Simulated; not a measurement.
Q: Valence configurations of Ra II (all share [Rn]). Calculated with a radial shooting solver on a logarithmic mesh with Libxc functionals: scalar-relativistic Kohn-Sham, r2SCAN, spin-unpolarised, spherical densities, finite nucleus; meta-GGA in the generalised Kohn-Sham scheme; Fermi nuclear charge, rms radius 5.7211 fm. Order these by energy: 7s1; 7p1; 6d1; 5f1; 6d0.5 7p0.5.

A: From the lowest, in eV above it: 7s1 0.000; 6d1 1.609; 6d0.5 7p0.5 2.216; 7p1 2.890; 5f1 5.404. NIST lists [Rn] 7s1 as the ground configuration; this level of theory agrees among the configurations tried. The energies are those of spherical spin-averaged densities, not of single terms.

Timing: 5 timed runs behind this needed 0.15 to 0.21 s of wall time each (median 0.16 s), on one thread (processor not recorded).
